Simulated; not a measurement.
Values are calculated unless marked as measured or tabulated.
Q: Cn, configuration [Rn] 5f14 6d10 7s2 (a chosen configuration; the ground configuration is not known). Level of theory: Dirac Kohn-Sham, PBE, spin-unpolarised, spherical densities, finite nucleus; Fermi nuclear charge, rms radius 6.07 fm (estimated from 0.836 A^(1/3) + 0.57 fm) (a radial shooting solver on a logarithmic mesh with Libxc functionals). Some entries of the table are withheld. Estimate them.

orbital,occ.,eigenvalue (Ry),<r^2> (bohr^2),r(max) (bohr)
1s1/2,2,-14062.85,0.0001411,0.005281
2s1/2,2,-2856.354,0.002001,0.03464
2p1/2,2,-2785.765,0.001285,0.02255
2p3/2,4,-1988.997,0.002433,0.03458
3s1/2,2,-764.5078,0.01324,0.09979
3p1/2,2,-729.1979,0.01153,0.09065
3p3/2,4,-536.6866,0.01750,0.1139
3d3/2,4,-480.5340,0.01281,0.08610
3d5/2,6,-447.6312,0.01432,0.09178
4s1/2,2,-217.7595,0.05958,0.2211
4p1/2,2,-200.3362,0.05769,0.2152
4p3/2,4,-145.5411,0.08175,0.2578
4d3/2,4,-118.2555,0.07759,0.2438
4d5/2,6,-109.4028,0.08442,0.2547
4f5/2,6,-73.59518,0.07232,0.2082
4f7/2,8,-70.99280,0.07532,0.2128
5s1/2,2,-56.04571,0.2308,0.4407
5p1/2,2,-48.23852,(1),0.4444
5p3/2,4,-32.58726,(2),0.5245
5d3/2,4,-21.16937,0.3790,(3)
5d5/2,6,-18.95338,0.4132,(4)
6s1/2,2,-9.87861,0.9656,0.8750
6p1/2,2,-7.07561,1.106,0.9184
5f5/2,6,-5.51979,0.5751,0.6082
5f7/2,8,-5.05568,0.6036,0.6206
6p3/2,4,-3.85659,1.704,1.114
6d3/2,4,-0.74628,(5),1.347
7s1/2,2,-0.68534,6.904,2.076
6d5/2,6,-0.51307,(6),1.435

A: 
(1) 5p1/2 <r^2> (bohr^2): 0.2391
(2) 5p3/2 <r^2> (bohr^2): 0.3355
(3) 5d3/2 r(max) (bohr): 0.5421
(4) 5d5/2 r(max) (bohr): 0.5647
(5) 6d3/2 <r^2> (bohr^2): 3.240
(6) 6d5/2 <r^2> (bohr^2): 3.940

The run behind this took 0.25 s of wall time on one thread of Intel Xeon Platinum 8488C. The host was shared, so the time is rough.
